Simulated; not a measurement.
Results of a calculation; reference values are marked as such.
Isoelectronic series with 42 electrons, each ion in its NIST ground configuration. Code: a radial shooting solver on a logarithmic mesh with Libxc functionals. Model: scalar-relativistic Kohn-Sham, PBEsol, spin-polarised, spherical densities, finite nucleus; open shells are filled with parallel spins first (spin-orbit coupling, left out, can overturn this in heavy ions); Fermi nuclear charge, rms radius of each element as measured or else 0.836 A^(1/3) + 0.57 fm. Total energies (hartree) and mean radii <r> (bohr):

ion,configuration,E (hartree),4d down,4d up
La15+,[Kr] 4d6,-8410.8679,0.7001,0.6985
Ho25+,[Kr] 4d6,-12330.0513,0.5137,0.5129
Hf30+,[Kr] 4d6,-14614.3589,0.4544,0.4538
Ir35+,[Kr] 4d6,-17128.4285,0.4075,0.4071
Pb40+,[Kr] 4d6,-19884.4805,0.3695,0.3691
Fr45+,[Kr] 4d6,-22897.0313,0.3379,0.3377
U50+,[Kr] 4d6,-26183.9921,0.3113,0.3111
Bk55+,[Kr] 4d6,-29768.3041,0.2885,0.2883
No60+,[Kr] 4d6,-33675.3664,0.2687,0.2685
Bh65+,[Kr] 4d6,-37939.5816,0.2513,0.2512

Estimate the row of Sm20+ ([Kr] 4d6).

Answer. E (hartree) -10265.1025; 4d down 0.5918; 4d up 0.5907.

Run times: 11 timed runs behind this took 0.19 to 0.21 s of wall time each (median 0.19 s), on one thread (processor not recorded).
